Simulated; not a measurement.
Reactions of BH₃O₂, SMILES `OBO`.

Isolated molecules relaxed with PBE0-D4/def2-TZVP; ΔE leaves out vibrations. CCSD(T)/CBS is the MP2 limit (def2-TZVPP, def2-QZVPP) plus CCSD(T) − MP2 in def2-TZVPP, frozen cores. This one scheme is used for every species. DFT in def2-TZVPP. For Ge outer-core shells are correlated without core-valence functions, which leaves a few kJ/mol of doubt a bond. Scalar relativity is left out up to krypton. One conformer a species, not always the lowest.

```
                                                   reaction  B2PLYP (kJ/mol)  MP2/CBS(def2) (kJ/mol)  CCSD(T)/CBS(def2) (kJ/mol)
                    `OBO` + `CSC(O)=S` → `CSBO` + `OC(O)=S`               63                      74                          66
                          `OBO` + `BSC=C` → `C=CSBO` + `BO`               35                      34                          35
                            `OBO` + `C#CO` → `OBC#CO` + H₂O               77                      71                          74
     `OBO` + `SB[O][AlH][Cl]` → `OB(O)BS` + `[OH][AlH][Cl]`              144                     141                         137
`OBO` + `Cl[SiH2][O][GeH3]` → `OB(O)[O][GeH3]` + `[SiH3]Cl`               -7                      -1                          -6
                      `OBO` + `CCC(C)S` → `CC(S)BO` + `CCO`              185                     196                         188
                    `OBO` + `C=CCC#CC` → `CC#CBO` + `C=CCO`              145                     155                         148
                      `OBO` + `CC(=N)S` → `CC(=N)SBO` + H₂O               77                      64                          68
               `OBO` + `[NH2][AlH2]` → `OB[NH][AlH2]` + H₂O               40                      31                          32
 `OBO` + `[NH2][Al]([OH])[F]` → `OB(O)F` + `[NH2][AlH][OH]`               45                      52                          47
```

Largest T1 diagnostic: 0.016, for `OC(O)=S`.

Wall times of runs on species here (3 to 15 atoms): PBE0-D4/def2-TZVPP single point (29 runs), 0.2 to 8.5 s each on 2 to 4 threads; MP2/def2-QZVPP single point (21 runs), 6 to 48 s each on 2 to 4 threads, plus one NVIDIA H100 GPU for one of the runs; CCSD(T)/def2-QZVPP single point (8 runs), 1.4 s to 3.2 min each on 2 to 4 threads, plus one NVIDIA H100 GPU for 2 of the runs; PBE0-D4/def2-TZVP vibrational analysis (23 runs), 0.8 s to 7.6 min each on 2 to 4 threads. They ran on various AMD EPYC, Arm Neoverse and Intel Xeon processors (where recorded). Some hosts and some GPUs were shared, so the times are rough. The program was a development build.
